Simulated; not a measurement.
Molecular dynamics of FH3O2Si

input.yaml

```yaml
crystal:
  periodic: [false, false, false]
  atoms:
    - { symbol: Si, position_ang: [-0.226386, 0.042717, 0.400578] }
    - { symbol: H, position_ang: [0.989469, 0.140953, 1.494256] }
    - { symbol: O, position_ang: [1.654536, 0.017765, 0.358066] }
    - { symbol: H, position_ang: [1.927654, -0.927011, 0.290425] }
    - { symbol: F, position_ang: [-0.568848, 1.212732, -0.701651] }
    - { symbol: O, position_ang: [-0.461815, -1.446261, -0.35312] }
    - { symbol: H, position_ang: [-1.293412, -1.902995, -0.137555] }
basis:
  gaussian: { orbitals: def2-SVP }
hamiltonian:
  xc: pbe
md:
  timestep: 0.5
  n_steps: 200
  ensemble: nve
  temperature: 300.0
  initial_velocities: maxwell_boltzmann
  seed: 8026
```

Run as:

```bash
$ dft run input.yaml --threads 1 --pin off --max-ram 2048MiB --backend cpu --events-out ev --progress --plain --runs-dir out
```

It starts at the highest image of a converged band. Of that band: Neighbouring images differ by up to 1.5 eV, so the band resolves the path poorly. A vibrational analysis at the climbing image gives one clearly imaginary mode, 1263i cm⁻¹: a first-order saddle point.

Output, in part (one step line in 3, the closing report, with atoms numbered from 0):

```
md step     0: t =     0.00 fs  T =   300.0 K  F+E_penalty+E_count = -14719.55688820 eV  E_kin = 0.193890 eV  conserved = -14719.36299821 eV  (27 SCF iters)
md step     3: t =     1.50 fs  T =   263.8 K  F+E_penalty+E_count = -14719.53271288 eV  E_kin = 0.170512 eV  conserved = -14719.36220061 eV  (30 SCF iters)
md step     6: t =     3.00 fs  T =   272.9 K  F+E_penalty+E_count = -14719.53873548 eV  E_kin = 0.176361 eV  conserved = -14719.36237452 eV  (30 SCF iters)
md step     9: t =     4.50 fs  T =   313.2 K  F+E_penalty+E_count = -14719.56516457 eV  E_kin = 0.202449 eV  conserved = -14719.36271600 eV  (30 SCF iters)
md step    12: t =     6.00 fs  T =   334.9 K  F+E_penalty+E_count = -14719.57840755 eV  E_kin = 0.216417 eV  conserved = -14719.36199054 eV  (29 SCF iters)
md step    15: t =     7.50 fs  T =   455.7 K  F+E_penalty+E_count = -14719.65687366 eV  E_kin = 0.294527 eV  conserved = -14719.36234698 eV  (29 SCF iters)
md step    18: t =     9.00 fs  T =   622.1 K  F+E_penalty+E_count = -14719.76526921 eV  E_kin = 0.402094 eV  conserved = -14719.36317511 eV  (27 SCF iters)
md step    21: t =    10.50 fs  T =   732.1 K  F+E_penalty+E_count = -14719.83526635 eV  E_kin = 0.473144 eV  conserved = -14719.36212187 eV  (28 SCF iters)
md step    24: t =    12.00 fs  T =   919.1 K  F+E_penalty+E_count = -14719.95718663 eV  E_kin = 0.593990 eV  conserved = -14719.36319710 eV  (29 SCF iters)
md step    27: t =    13.50 fs  T =  1033.0 K  F+E_penalty+E_count = -14720.03113280 eV  E_kin = 0.667626 eV  conserved = -14719.36350679 eV  (28 SCF iters)
md step    30: t =    15.00 fs  T =  1034.9 K  F+E_penalty+E_count = -14720.03098784 eV  E_kin = 0.668876 eV  conserved = -14719.36211194 eV  (27 SCF iters)
md step    33: t =    16.50 fs  T =  1170.2 K  F+E_penalty+E_count = -14720.11880483 eV  E_kin = 0.756325 eV  conserved = -14719.36248022 eV  (28 SCF iters)
md step    36: t =    18.00 fs  T =  1368.1 K  F+E_penalty+E_count = -14720.24809745 eV  E_kin = 0.884183 eV  conserved = -14719.36391468 eV  (27 SCF iters)
md step    39: t =    19.50 fs  T =  1392.0 K  F+E_penalty+E_count = -14720.26214758 eV  E_kin = 0.899632 eV  conserved = -14719.36251549 eV  (28 SCF iters)
md step    42: t =    21.00 fs  T =  1424.6 K  F+E_penalty+E_count = -14720.28345200 eV  E_kin = 0.920741 eV  conserved = -14719.36271127 eV  (29 SCF iters)
md step    45: t =    22.50 fs  T =  1439.5 K  F+E_penalty+E_count = -14720.29409614 eV  E_kin = 0.930376 eV  conserved = -14719.36372010 eV  (29 SCF iters)
md step    48: t =    24.00 fs  T =  1303.5 K  F+E_penalty+E_count = -14720.20461239 eV  E_kin = 0.842458 eV  conserved = -14719.36215391 eV  (28 SCF iters)
md step    51: t =    25.50 fs  T =  1278.8 K  F+E_penalty+E_count = -14720.18862152 eV  E_kin = 0.826472 eV  conserved = -14719.36214941 eV  (28 SCF iters)
md step    54: t =    27.00 fs  T =  1365.9 K  F+E_penalty+E_count = -14720.24638176 eV  E_kin = 0.882804 eV  conserved = -14719.36357780 eV  (29 SCF iters)
md step    57: t =    28.50 fs  T =  1338.2 K  F+E_penalty+E_count = -14720.22707271 eV  E_kin = 0.864902 eV  conserved = -14719.36217093 eV  (28 SCF iters)
md step    60: t =    30.00 fs  T =  1376.0 K  F+E_penalty+E_count = -14720.25192370 eV  E_kin = 0.889302 eV  conserved = -14719.36262148 eV  (29 SCF iters)
md step    63: t =    31.50 fs  T =  1413.6 K  F+E_penalty+E_count = -14720.27740760 eV  E_kin = 0.913597 eV  conserved = -14719.36381093 eV  (29 SCF iters)
md step    66: t =    33.00 fs  T =  1289.1 K  F+E_penalty+E_count = -14720.19534633 eV  E_kin = 0.833147 eV  conserved = -14719.36219945 eV  (30 SCF iters)
md step    69: t =    34.50 fs  T =  1272.6 K  F+E_penalty+E_count = -14720.18473651 eV  E_kin = 0.822473 eV  conserved = -14719.36226359 eV  (30 SCF iters)
md step    72: t =    36.00 fs  T =  1359.8 K  F+E_penalty+E_count = -14720.24252231 eV  E_kin = 0.878868 eV  conserved = -14719.36365467 eV  (30 SCF iters)
md step    75: t =    37.50 fs  T =  1328.7 K  F+E_penalty+E_count = -14720.22103103 eV  E_kin = 0.858712 eV  conserved = -14719.36231948 eV  (30 SCF iters)
md step    78: t =    39.00 fs  T =  1374.9 K  F+E_penalty+E_count = -14720.25089183 eV  E_kin = 0.888627 eV  conserved = -14719.36226511 eV  (30 SCF iters)
md step    81: t =    40.50 fs  T =  1494.5 K  F+E_penalty+E_count = -14720.32980506 eV  E_kin = 0.965898 eV  conserved = -14719.36390673 eV  (30 SCF iters)
md step    84: t =    42.00 fs  T =  1444.3 K  F+E_penalty+E_count = -14720.29592958 eV  E_kin = 0.933479 eV  conserved = -14719.36245057 eV  (29 SCF iters)
md step    87: t =    43.50 fs  T =  1443.6 K  F+E_penalty+E_count = -14720.29533908 eV  E_kin = 0.933005 eV  conserved = -14719.36233371 eV  (29 SCF iters)
md step    90: t =    45.00 fs  T =  1515.2 K  F+E_penalty+E_count = -14720.34295695 eV  E_kin = 0.979260 eV  conserved = -14719.36369739 eV  (29 SCF iters)
md step    93: t =    46.50 fs  T =  1450.4 K  F+E_penalty+E_count = -14720.29975525 eV  E_kin = 0.937403 eV  conserved = -14719.36235266 eV  (28 SCF iters)
md step    96: t =    48.00 fs  T =  1439.6 K  F+E_penalty+E_count = -14720.29288346 eV  E_kin = 0.930412 eV  conserved = -14719.36247104 eV  (28 SCF iters)
md step    99: t =    49.50 fs  T =  1455.4 K  F+E_penalty+E_count = -14720.30449928 eV  E_kin = 0.940598 eV  conserved = -14719.36390104 eV  (28 SCF iters)
md step   102: t =    51.00 fs  T =  1297.4 K  F+E_penalty+E_count = -14720.20091046 eV  E_kin = 0.838515 eV  conserved = -14719.36239584 eV  (28 SCF iters)
md step   105: t =    52.50 fs  T =  1210.2 K  F+E_penalty+E_count = -14720.14458196 eV  E_kin = 0.782179 eV  conserved = -14719.36240306 eV  (29 SCF iters)
md step   108: t =    54.00 fs  T =  1216.4 K  F+E_penalty+E_count = -14720.14960395 eV  E_kin = 0.786141 eV  conserved = -14719.36346257 eV  (28 SCF iters)
md step   111: t =    55.50 fs  T =  1155.7 K  F+E_penalty+E_count = -14720.10940288 eV  E_kin = 0.746918 eV  conserved = -14719.36248526 eV  (28 SCF iters)
md step   114: t =    57.00 fs  T =  1172.9 K  F+E_penalty+E_count = -14720.12036505 eV  E_kin = 0.758046 eV  conserved = -14719.36231924 eV  (28 SCF iters)
md step   117: t =    58.50 fs  T =  1272.5 K  F+E_penalty+E_count = -14720.18621862 eV  E_kin = 0.822437 eV  conserved = -14719.36378184 eV  (28 SCF iters)
md step   120: t =    60.00 fs  T =  1230.4 K  F+E_penalty+E_count = -14720.15808792 eV  E_kin = 0.795197 eV  conserved = -14719.36289141 eV  (29 SCF iters)
md step   123: t =    61.50 fs  T =  1171.9 K  F+E_penalty+E_count = -14720.11996936 eV  E_kin = 0.757405 eV  conserved = -14719.36256454 eV  (28 SCF iters)
md step   126: t =    63.00 fs  T =  1154.3 K  F+E_penalty+E_count = -14720.10950945 eV  E_kin = 0.746006 eV  conserved = -14719.36350350 eV  (29 SCF iters)
md step   129: t =    64.50 fs  T =  1029.3 K  F+E_penalty+E_count = -14720.02801443 eV  E_kin = 0.665209 eV  conserved = -14719.36280554 eV  (29 SCF iters)
md step   132: t =    66.00 fs  T =   915.1 K  F+E_penalty+E_count = -14719.95344155 eV  E_kin = 0.591423 eV  conserved = -14719.36201813 eV  (31 SCF iters)
md step   135: t =    67.50 fs  T =   907.6 K  F+E_penalty+E_count = -14719.95007610 eV  E_kin = 0.586582 eV  conserved = -14719.36349396 eV  (30 SCF iters)
md step   138: t =    69.00 fs  T =   814.8 K  F+E_penalty+E_count = -14719.88893865 eV  E_kin = 0.526598 eV  conserved = -14719.36234018 eV  (31 SCF iters)
md step   141: t =    70.50 fs  T =   799.2 K  F+E_penalty+E_count = -14719.87875900 eV  E_kin = 0.516548 eV  conserved = -14719.36221102 eV  (30 SCF iters)
md step   144: t =    72.00 fs  T =   890.4 K  F+E_penalty+E_count = -14719.93885311 eV  E_kin = 0.575446 eV  conserved = -14719.36340715 eV  (30 SCF iters)
md step   147: t =    73.50 fs  T =   889.8 K  F+E_penalty+E_count = -14719.93782642 eV  E_kin = 0.575053 eV  conserved = -14719.36277380 eV  (31 SCF iters)
md step   150: t =    75.00 fs  T =   897.4 K  F+E_penalty+E_count = -14719.94214987 eV  E_kin = 0.580012 eV  conserved = -14719.36213777 eV  (30 SCF iters)
md step   153: t =    76.50 fs  T =   997.6 K  F+E_penalty+E_count = -14720.00817592 eV  E_kin = 0.644760 eV  conserved = -14719.36341588 eV  (31 SCF iters)
md step   156: t =    78.00 fs  T =  1013.6 K  F+E_penalty+E_count = -14720.01757264 eV  E_kin = 0.655086 eV  conserved = -14719.36248628 eV  (30 SCF iters)
md step   159: t =    79.50 fs  T =  1067.8 K  F+E_penalty+E_count = -14720.05255691 eV  E_kin = 0.690131 eV  conserved = -14719.36242575 eV  (30 SCF iters)
md step   162: t =    81.00 fs  T =  1168.7 K  F+E_penalty+E_count = -14720.11896175 eV  E_kin = 0.755323 eV  conserved = -14719.36363916 eV  (31 SCF iters)
md step   165: t =    82.50 fs  T =  1127.8 K  F+E_penalty+E_count = -14720.09173439 eV  E_kin = 0.728895 eV  conserved = -14719.36283975 eV  (30 SCF iters)
md step   168: t =    84.00 fs  T =  1087.9 K  F+E_penalty+E_count = -14720.06544105 eV  E_kin = 0.703110 eV  conserved = -14719.36233103 eV  (29 SCF iters)
md step   171: t =    85.50 fs  T =  1113.0 K  F+E_penalty+E_count = -14720.08300620 eV  E_kin = 0.719321 eV  conserved = -14719.36368496 eV  (29 SCF iters)
md step   174: t =    87.00 fs  T =  1018.2 K  F+E_penalty+E_count = -14720.02025086 eV  E_kin = 0.658081 eV  conserved = -14719.36217034 eV  (29 SCF iters)
md step   177: t =    88.50 fs  T =  1010.4 K  F+E_penalty+E_count = -14720.01540762 eV  E_kin = 0.653007 eV  conserved = -14719.36240108 eV  (29 SCF iters)
md step   180: t =    90.00 fs  T =  1065.0 K  F+E_penalty+E_count = -14720.05178026 eV  E_kin = 0.688291 eV  conserved = -14719.36348881 eV  (29 SCF iters)
md step   183: t =    91.50 fs  T =  1018.7 K  F+E_penalty+E_count = -14720.02072851 eV  E_kin = 0.658360 eV  conserved = -14719.36236815 eV  (30 SCF iters)
md step   186: t =    93.00 fs  T =  1038.4 K  F+E_penalty+E_count = -14720.03385485 eV  E_kin = 0.671144 eV  conserved = -14719.36271081 eV  (29 SCF iters)
md step   189: t =    94.50 fs  T =  1074.4 K  F+E_penalty+E_count = -14720.05776658 eV  E_kin = 0.694375 eV  conserved = -14719.36339196 eV  (29 SCF iters)
md step   192: t =    96.00 fs  T =  1022.4 K  F+E_penalty+E_count = -14720.02287296 eV  E_kin = 0.660805 eV  conserved = -14719.36206756 eV  (28 SCF iters)
md step   195: t =    97.50 fs  T =  1077.5 K  F+E_penalty+E_count = -14720.05894567 eV  E_kin = 0.696365 eV  conserved = -14719.36258045 eV  (30 SCF iters)
md step   198: t =    99.00 fs  T =  1162.1 K  F+E_penalty+E_count = -14720.11450009 eV  E_kin = 0.751057 eV  conserved = -14719.36344349 eV  (30 SCF iters)
md step   200: t =   100.00 fs  T =  1153.9 K  F+E_penalty+E_count = -14720.10865664 eV  E_kin = 0.745766 eV  conserved = -14719.36289096 eV  (27 SCF iters)
Total energy: -14720.10868753 eV, -540.9540166187 hartree
Atom 0 at    -1.164609     0.039971     0.273504 Å, force    -0.437934     0.383804     0.097284 eV/Å
Atom 1 at     2.021253     0.491342     0.120154 Å, force    -0.176050     0.587692     0.098520 eV/Å
Atom 2 at     2.679882    -0.212388     0.207231 Å, force    -0.484159    -0.988752    -1.051194 eV/Å
Atom 3 at     2.303782    -0.811857    -0.505888 Å, force     0.579644     0.479847     0.941482 eV/Å
Atom 4 at    -0.390653     1.259056    -0.556826 Å, force     0.221413    -0.471742     0.206059 eV/Å
Atom 5 at    -0.186206    -1.281188    -0.031992 Å, force     0.819513     1.297904    -0.735686 eV/Å
Atom 6 at    -0.567784    -2.132164     0.140900 Å, force    -0.522427    -1.288753     0.443536 eV/Å
Dipole moment:    -0.583671    -0.415988    -0.091405 e Å
```

All steps were run. The conserved energy stayed within 0.2 meV per atom of its start (net change 0.015 meV per atom), so the integration is sound. The kinetic energy rose, since the run started high on the potential surface and went downhill. It ends in pieces (FHOSi + H2O), so much of that is their flight and rotation, not heat. A run of 0.1 ps of so small a system gives no equilibrium averages. The orbitals stay closed-shell, which can raise the energy where a bond breaks towards radicals; this wasn't checked here.

Between its relaxed ends the band would form H2–O3 and break Si1–H2. These pairs go: H2–O3 1.32 → 0.97 Å, Si1–H2 1.64 → 3.22 Å. In the last frame they stand as after the step (other bonds may differ from the relaxed reactants and products). Also parted: Si1–O3 1.88 → 3.85 Å. It ends as FHOSi + H2O. Pairs count as bonded within 1.25 times the sum of covalent radii (0.12 Å more for H–H).

Last frame:

```xyz
7
Properties=species:S:1:pos:R:3
Si -1.165 0.040 0.274
H 2.021 0.491 0.120
O 2.680 -0.212 0.207
H 2.304 -0.812 -0.506
F -0.391 1.259 -0.557
O -0.186 -1.281 -0.032
H -0.568 -2.132 0.141
```

Time of the run: 5.7 min on 1 thread of Arm Neoverse V1, with other jobs on the host, peak memory 0.14 GiB.
